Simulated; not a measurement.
Task: Bh IV, 104 electrons, occupied as [Rn] 5f13 6d3 7s1 7p1 (not the ground configuration). Calculated with a radial shooting solver on a logarithmic mesh with Libxc functionals: Dirac Kohn-Sham, PBE, spin-unpolarised, spherical densities, finite nucleus; open shells fill j = l - 1/2 first; Fermi nuclear charge, rms radius 5.97 fm (estimated from 0.836 A^(1/3) + 0.57 fm). Some entries of the table are withheld. Estimate them.

orbital,occ.,eigenvalue (eV),r(max) (bohr),<1/r> (bohr^-1)
1s1/2,2,-169287.8,0.005945,166.1
2s1/2,2,-33674.53,0.03779,43.79
2p1/2,2,-32734.21,0.02538,44.11
2p3/2,4,-24343.98,0.03652,27.22
3s1/2,2,-8928.766,0.1081,15.53
3p1/2,2,-8476.598,0.09875,15.52
3p3/2,4,-6469.522,0.1204,11.02
3d3/2,4,-5760.492,0.09142,10.92
3d5/2,6,-5398.213,0.09685,10.19
4s1/2,2,-2506.680,0.2393,6.638
4p1/2,2,-2289.377,0.2338,6.548
4p3/2,4,-1728.269,0.2739,5.015
4d3/2,4,-1388.405,0.2600,4.846
4d5/2,6,-1293.519,0.2707,4.585
4f5/2,6,-846.3398,0.2230,4.363
4f7/2,8,-818.9835,0.2275,4.265
5s1/2,2,-645.0952,0.4804,3.049
5p1/2,2,-550.8381,0.4866,2.943
5p3/2,4,-396.3270,0.5638,2.349
5d3/2,4,-258.6032,0.5877,(1)
5d5/2,6,-236.1200,0.6104,(2)
6s1/2,2,-134.6900,0.9727,1.325
6p1/2,2,-102.9214,1.031,1.213
5f5/2,6,-77.6574,0.6770,(3)
5f7/2,7,-73.4279,0.6906,(4)
6p3/2,4,-73.4182,1.225,0.9640
6d3/2,3,-37.2553,(5),0.7321
6d5/2,0,-34.7329,(6),0.6916
7s1/2,1,(7),2.187,0.5392
7p1/2,1,-26.4512,2.470,0.4695
7p3/2,0,-21.7721,2.930,0.3952

Result: 
(1) 5d3/2 <1/r> (bohr^-1): 2.140
(2) 5d5/2 <1/r> (bohr^-1): 2.033
(3) 5f5/2 <1/r> (bohr^-1): 1.620
(4) 5f7/2 <1/r> (bohr^-1): 1.578
(5) 6d3/2 r(max) (bohr): 1.495
(6) 6d5/2 r(max) (bohr): 1.572
(7) 7s1/2 eigenvalue (eV): -34.2198

The run behind this needed 0.18 s on one thread (processor not recorded).
